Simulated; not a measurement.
Reaction (redistribution): `CC(C)[O][Ge][F]` + `C[S][Zn][F]` → `C[S][Ge][F]` + `CC(C)[O][Zn][F]`

Isolated molecules relaxed with PBE0-D4/def2-TZVP; ΔE leaves out vibrations. CCSD(T)/CBS adds triple-zeta CCSD(T) − MP2 to the extrapolated MP2 energy (def2 sets, frozen cores). For Ge outer-core shells are correlated without core-valence functions, which leaves a few kJ/mol of doubt a bond. Scalar relativity is left out up to krypton. Each species was taken in one conformer, which may not be the lowest.

```tsv
species	CCSD/CBS(def2) energy (Eh)
`CC(C)[O][Ge][F]`	-2369.46795
`C[S][Zn][F]`	-2315.82991
`C[S][Ge][F]`	-2613.55962
`CC(C)[O][Zn][F]`	-2071.71655
```

Question: Work out ΔE.

Answer: ΔE = (-2613.55962) + (-2071.71655) − (-2369.46795) − (-2315.82991) = 0.02169 Eh = +56.9 kJ/mol. CCSD(T)/CBS gives +54.3 kJ/mol.

Largest T1 diagnostic among the species: 0.016.

From PBE to PBE0 (25 % exact exchange), in def2-TZVPP and without D4, ΔE moves by +6.0 kJ/mol. In def2-TZVPP, CCSD(T) changes the Hartree–Fock value by −14.2 kJ/mol (the triples alone add −2.7 kJ/mol) and MP2 by −12.0 kJ/mol.

Wall-clock times of runs on species here: PBE0-D4/def2-TZVP vibrational analysis (2 runs), 48 to 71 s each. They ran on 4 threads of Arm Neoverse V2 or Intel Xeon Platinum 8488C. Shared hosts; development build.
